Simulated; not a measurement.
The same path of FGaH4SSi (8 atoms, charge 0, multiplicity 1) was run twice with different band settings. Lost on the way: Si3–H7. Made: S4–H7.

The calculation used an electronic-structure code, UKS B3LYP-D4/def2-SVP.

Relaxed end points:

```xyz
8
Properties=species:S:1:pos:R:3
F -2.170 -0.067 -0.674
Ga -0.718 0.923 -0.957
Si 0.965 0.060 0.543
S 0.444 -2.037 0.719
H -0.938 2.003 -2.074
H 0.949 0.792 1.847
H 2.353 0.127 0.005
H -0.885 -1.802 0.591
```

```xyz
8
Properties=species:S:1:pos:R:3
F -1.362 -0.551 -1.036
Ga -0.695 1.149 -0.747
Si 1.356 0.907 0.571
S 0.660 -1.454 0.914
H -1.640 2.109 -1.576
H 0.574 1.259 1.838
H 1.508 -2.029 0.029
H -0.402 -1.389 0.008
```

Common settings: spring 5.0 eV/Å²; optimiser quadratic models (default); start path through a guess of the saddle point; force threshold 0.03 eV/Å; end points relaxed.

| run | movable images | climbing image | iteration limit |
| --- | --- | --- | --- |
| 1 | 9 | yes | 29 |
| 2 | 4 | no | 60 |

**Question.** What does each run give, and how far can it be trusted?

**Answer.** Run 1: converged after 14 iterations, highest image 2.315 eV above the first end. Beside the main top the profile has a ripple of under 15 meV (maxima at images 1, 6), which may be a very shallow well or noise. A vibrational analysis at the climbing image gives one clearly imaginary mode, 932i cm⁻¹: a first-order saddle point.
Run 2: converged after 20 iterations, highest image 1.787 eV above the first end. Neighbouring images differ by up to 1.7 eV, so the band resolves the path poorly. No image climbed, so the highest image needn't sit at the top of the path.
The orbitals stay closed-shell, which can raise the energy where a bond breaks towards radicals; this wasn't checked here.

Wall time of the runs: B3LYP-D4/def2-SVP relaxation (2 runs, 8 atoms), 30 to 81 s each; B3LYP-D4/def2-SVP vibrational analysis, 1.9 min; B3LYP-D4/def2-SVP path search (2 runs, 8 atoms), 5.7 to 9 min each. They ran on 2 threads of Arm Neoverse V2. Launch command: `dft run input.yaml --threads 2 --pin off --max-ram 3072MiB --backend cpu --events-out ev --progress --plain --runs-dir out`. Each time covers all that its run computed. The hosts were shared, so the times are rough. The program was a development build.
